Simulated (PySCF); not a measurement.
Mean polarisability (bohr³) of eight compounds of closed-shell metals: PBE beside ωB97X, computed with PySCF for isolated molecules in the bases named; differences from unrounded values. The eight are the first of their class met in an unordered collection, after screening for sound electronic states; none was chosen by its value. Each molecule has one DFT geometry for both levels.

```tsv
molecule	basis	ωB97X
Al(All)(H)(OMe) (C4H9AlO), SMILES C=C[CH2][AlH][O]C	def2-TZVP	78.6
C3H7BeBr, SMILES C[CH]([Be][Br])C	def2-TZVP	69.1
Ga(Cl)3(OH2) (Cl3GaH2O), SMILES O.[Cl][Ga]([Cl])[Cl] (of its parts, which are bonded in the computed structure), neutral, multiplicity 1	def2-TZVP	66.2
Mg(Et)(SH) (C2H6MgS), SMILES C[CH2][Mg][SH]	def2-TZVP	71.8
Al(H)2(Cl)(MeCN) (C2H5AlClN), SMILES CC#N.[AlH2][Cl] (of its parts, which are bonded in the computed structure), neutral, multiplicity 1	def2-TZVP	67.8
Be(OSiH3)2 (BeH₆O₂Si₂), SMILES [SiH3][O][Be][O][SiH3]	def2-TZVP	68.4
AlGeH₅O₃, SMILES [OH][Al]([OH])[O][GeH3]	def2-TZVP	59.1
Ga(F)(Cl)2(SH2) (Cl₂FGaH₂S), SMILES S.[F][Ga]([Cl])[Cl] (of its parts, which are bonded in the computed structure), neutral, multiplicity 1	def2-TZVP	68.4
```

Q: Estimate the PBE values and say how PBE differs from ωB97X over the set. (An estimate is asked for; the answer gives what the named calculation found.)

A: 
```json
[
 {"molecule": "Al(All)(H)(OMe) (C4H9AlO), SMILES C=C[CH2][AlH][O]C", "PBE": "84.0", "difference": "5.5"},
 {"molecule": "C3H7BeBr, SMILES C[CH]([Be][Br])C", "PBE": "73.5", "difference": "4.4"},
 {"molecule": "Ga(Cl)3(OH2) (Cl3GaH2O), SMILES O.[Cl][Ga]([Cl])[Cl] (of its parts, which are bonded in the computed structure), neutral, multiplicity 1", "PBE": "70.9", "difference": "4.7"},
 {"molecule": "Mg(Et)(SH) (C2H6MgS), SMILES C[CH2][Mg][SH]", "PBE": "78.5", "difference": "6.7"},
 {"molecule": "Al(H)2(Cl)(MeCN) (C2H5AlClN), SMILES CC#N.[AlH2][Cl] (of its parts, which are bonded in the computed structure), neutral, multiplicity 1", "PBE": "74.0", "difference": "6.2"},
 {"molecule": "Be(OSiH3)2 (BeH₆O₂Si₂), SMILES [SiH3][O][Be][O][SiH3]", "PBE": "73.5", "difference": "5.1"},
 {"molecule": "AlGeH₅O₃, SMILES [OH][Al]([OH])[O][GeH3]", "PBE": "63.7", "difference": "4.6"},
 {"molecule": "Ga(F)(Cl)2(SH2) (Cl₂FGaH₂S), SMILES S.[F][Ga]([Cl])[Cl] (of its parts, which are bonded in the computed structure), neutral, multiplicity 1", "PBE": "72.9", "difference": "4.5"}
]
```
PBE lies below ωB97X in 0 and above it in 8 of the eight; the mean signed difference is 5.2 and the largest 6.7 bohr³.
